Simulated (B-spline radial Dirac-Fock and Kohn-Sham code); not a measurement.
**Electron momentum distribution of Es²⁹⁺: Compton profiles**

System: einsteinium as Es²⁹⁺, [Xe] 4f14 5d2.

Input file task.json (cfg lists n, l and occupation; rrms is the nuclear radius in fm):

```json
{"items": [{
  "Z": 99,
  "q": 29,
  "cfg": [[1, 0, 2], [2, 0, 2], [2, 1, 6], [3, 0, 2], [3, 1, 6], [3, 2, 10], [4, 0, 2], [4, 1, 6], [4, 2, 10], [4, 3, 14], [5, 0, 2], [5, 1, 6], [5, 2, 2]],
  "A": 252,
  "rrms": 5.8505,
  "do": ["scatter"],
  "s": [0.0, 0.05, 0.07, 0.08, 0.11, 0.13, 0.17, 0.22, 0.28, 0.35, 0.44, 0.57, 0.72, 0.91, 1.16, 1.48, 1.88, 2.39, 3.04, 3.86, 4.91, 6.24, 7.94],
  "pz": [0, 0.1, 0.14, 0.19, 0.26, 0.36, 0.5, 0.69, 0.95, 1.3, 1.8, 2.5, 3.4, 4.7, 6.5, 9.0, 12.0, 17.0, 24.0, 33.0, 45.0],
  "hv_scatter": [1000, 5000, 10000, 17479.3, 20000, 30000, 500000, 1000000]
}]}
```

Launch: `python xray_run.py task.json out`

The computed values come from a radial finite-basis atomic code: the impulse approximation on relativistic Hartree-Fock (Dirac-Fock) wave functions, averaged over the configuration. pz is in atomic units of momentum; subshell profiles are per electron, for a selection of subshells; open shells are spread over both j values by their weights.

| pz | J total | J 3s1/2 | J 3p1/2 | J 5s1/2 | J 5d5/2 |
| --- | --- | --- | --- | --- | --- |
| 0 | 3.700 | 0.0522 | 0.0303 | 0.182 | 0.104 |
| 0.36 | 3.689 | 0.0521 | 0.0303 | 0.178 | 0.104 |
| 0.5 | 3.678 | 0.0520 | 0.0303 | 0.174 | 0.104 |
| 0.69 | 3.659 | 0.0519 | 0.0303 | 0.166 | 0.104 |
| 0.95 | 3.621 | 0.0516 | 0.0303 | 0.153 | 0.104 |
| 1.3 | 3.550 | 0.0510 | 0.0303 | 0.131 | 0.103 |
| 1.8 | 3.407 | 0.0500 | 0.0302 | 0.0979 | 0.102 |
| 2.5 | 3.141 | 0.0480 | 0.0302 | 0.0579 | 0.0954 |
| 3.4 | 2.757 | 0.0447 | 0.0301 | 0.0306 | 0.0754 |
| 4.7 | 2.298 | 0.0389 | 0.0297 | 0.0242 | 0.0369 |
| 6.5 | 1.872 | 0.0300 | 0.0286 | 0.0187 | 0.0101 |
| 9 | 1.347 | 0.0185 | 0.0255 | 0.00548 | 0.00753 |
| 12 | 0.8719 | 0.00928 | 0.0199 | 0.00339 | 0.00396 |
| 17 | 0.4747 | 0.00425 | 0.0101 | 0.00157 | 0.000729 |
| 24 | 0.2354 | 0.00387 | 0.00277 | 0.000336 | 0.000571 |
| 33 | 0.1128 | 0.00220 | 0.00111 | 0.000265 | 0.000269 |
| 45 | 0.05110 | 0.000519 | 0.00102 | 6.94e-05 | 6.23e-05 |

J(0) = 3.700. The 5p3/2 subshell gives the largest part, 14 %.

Mean momentum ⟨p⟩ by subshell (a.u.): 1s1/2 129, 2s1/2 45.8, 2p1/2 59.0, 2p3/2 45.1, 3s1/2 22.4, 3p1/2 26.6, 3p3/2 22.4, 3d3/2 26.9, 3d5/2 25.8, 4s1/2 12.1, 4p1/2 13.7, 4p3/2 12.0, 4d3/2 13.5, 4d5/2 13.1, 4f5/2 14.5, 4f7/2 14.3, 5s1/2 6.82, 5p1/2 7.42, 5p3/2 6.76, 5d3/2 7.30, 5d5/2 7.13.
